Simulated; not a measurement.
Reactions of `C[O][In]([CH3])[Cl]`.

Program: an electronic-structure code. Geometries: PBE0-D4/def2-TZVP. ΔE: electronic, gas phase. CCSD(T)/CBS adds triple-zeta CCSD(T) − MP2 to the extrapolated MP2 energy (def2 sets, frozen cores). This one scheme is used for every species. Functionals use def2-TZVPP. def2 core potentials past Kr. For In, Te outer-core shells are correlated without core-valence functions, which leaves a few kJ/mol of doubt a bond. Each species was taken in one conformer, which may not be the lowest.

| reaction | r2SCAN-D4 (kcal/mol) | ωB97X-V (kcal/mol) | MP2/CBS(def2) (kcal/mol) | CCSD(T)/CBS(def2) (kcal/mol) |
| --- | --- | --- | --- | --- |
| `C[O][In]([CH3])[Cl]` + `OC(=S)[TeH]` → `COC(=S)[TeH]` + `[CH3][In]([OH])[Cl]` | -3.6 | -3.3 | -4.8 | -3.9 |
| `C[O][In]([CH3])[Cl]` + `CNBS` → `C[NH][In]([CH3])[Cl]` + `COBS` | 4.8 | 3.9 | 3.7 | 3.7 |
| `C[O][In]([CH3])[Cl]` + `O[SiH](F)S` → `C[O][In]([F])[Cl]` + `C[SiH](O)S` | 22.9 | 22.3 | 25.4 | 24.2 |
| `C[O][In]([CH3])[Cl]` + HCl → `C[O][In]([Cl])[Cl]` + CH₄ | -27.8 | -27.4 | -26.2 | -26.3 |
| `C[O][In]([CH3])[Cl]` + H₂O → `[CH3][In]([OH])[Cl]` + CH₃OH | 0.9 | 0.6 | 1.9 | 1.7 |
| `C[O][In]([CH3])[Cl]` + `S[Si]Cl` → `CS[Si]Cl` + `C[O][InH][Cl]` | 10.2 | 10.4 | 12.9 | 12.1 |
| `C[O][In]([CH3])[Cl]` + H–F → `C[O][In]([F])[Cl]` + CH₄ | -13.9 | -13.8 | -9.4 | -10.9 |
| `C[O][In]([CH3])[Cl]` + NH₃ → `[CH3][In]([NH2])[Cl]` + CH₃OH | 5.4 | 4.5 | 4.6 | 4.7 |
| `C[O][In]([CH3])[Cl]` → `[CH3][InH][Cl]` + `C=O` | 34.0 | 33.0 | 37.0 | 34.4 |

Largest T1 diagnostic: 0.016, for `C[O][In]([F])[Cl]`.

Wall times of runs on species here (2 to 12 atoms): PBE0-D4/def2-TZVPP single point (23 runs), 0.15 to 7.5 s each on 2 to 4 threads, plus one NVIDIA H100 GPU for one of the runs; PBE0-D4/def2-TZVP vibrational analysis (20 runs), 0.8 s to 2.7 min each on 2 to 4 threads. They ran on various AMD EPYC and Arm Neoverse processors (where recorded). Some hosts and some GPUs were shared, so the times are rough. The program was a development build.
